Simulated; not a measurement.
Results of a calculation; reference values are marked as such.
Question: All-electron atom: No51+ in [Kr] 4d10 4f5 (the NIST ground configuration). Level of theory: Dirac Kohn-Sham, exchange-only PBE, spin-unpolarised, spherical densities, finite nucleus; open shells fill j = l - 1/2 first; Fermi nuclear charge, rms radius 5.9 fm (estimated from 0.836 A^(1/3) + 0.57 fm) (a radial shooting solver on a logarithmic mesh with Libxc functionals).

Spin-orbit splittings of the eigenvalues, e(l+1/2) - e(l-1/2), with zeta = 2 splitting/(2l+1) and mean radii in bohr:

| shell | occ. | splitting (eV) | zeta (eV) | <r> j=l-1/2 | <r> j=l+1/2 |
|---|---|---|---|---|---|
| 2p | 6 | 6490 | 4326 | 0.03803 | 0.04972 |
| 3p | 6 | 1553 | 1035 | 0.1163 | 0.1367 |
| 3d | 10 | 294.6 | 117.8 | 0.1171 | 0.1229 |
| 4p | 6 | ? | ? | 0.2548 | 0.2879 |
| 4d | 10 | 88.87 | 35.55 | 0.2767 | 0.2854 |
| 4f | 5 | 27.46 | 7.845 | 0.2591 | 0.2630 |

Estimate the 4p splitting.

Answer: 476.6 eV (zeta = 317.7 eV).

The run behind this took 0.12 s of wall time on one thread (processor not recorded).
